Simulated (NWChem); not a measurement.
|  | SMILES | formula | geometry optimised at |
|---|---|---|---|
| A | [I][Pb][OH] | PbHOI, singlet | PBE0/def2-SVP |
| B | [F][Ga]([Br])[Br] | GaBr2F | PBE-D3(BJ)/def2-SVP |
| C | [F][Ga]([Cl])[Cl] | GaCl2F | PBE0/def2-SVP |
| D | [F][Ta]([F])([F])=[S] | TaSF3 | PBE0/def2-SVP |

Question: Rank by dipole moment, lowest first, as NWChem gives it at Hartree-Fock/def2-SVP; def2 core potentials past Kr. Flexible species stand in one conformer each, which need not be the lowest.

Answer: C (0.93 D), B (1.27 D), D (1.92 D), A (5.89 D)
